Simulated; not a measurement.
Kinetic energies: the exact non-interacting value of the Kohn-Sham orbitals and orbital-free approximations, in hartree. Species: N [He] 2s2 2p3; Mn [Ar] 3d5 4s2; Mn2+ [Ar] 3d5. All-electron calculation, non-relativistic Kohn-Sham, LDA (Slater exchange, Perdew-Wang correlation), spin-polarised, spherical densities, point nucleus. Program: a radial shooting solver on a logarithmic mesh with Libxc functionals. Every spin shell is full or empty, so the densities are truly spherical. Functionals are evaluated on that one density, not self-consistently.

functional          N       Mn     Mn2+
exact         53.8601  1147.21  1146.37
Thomas-Fermi   48.908   1071.1   1070.4
TF + vW/9      53.739   1138.2   1137.5
TF + vW/5      57.604   1191.8   1191.2
APBEK          53.943   1148.0   1147.2
revAPBEK       54.285   1151.1   1150.4
Perdew 92      53.749   1138.3   1137.6
Thakkar        53.945   1142.5   1141.8
PG1            74.198   1378.9   1378.7
Ernzerhof      54.511   1143.2   1142.7

Timing: 3 timed runs behind this took 0.14 to 0.23 s of wall time each, on one thread (processor not recorded).
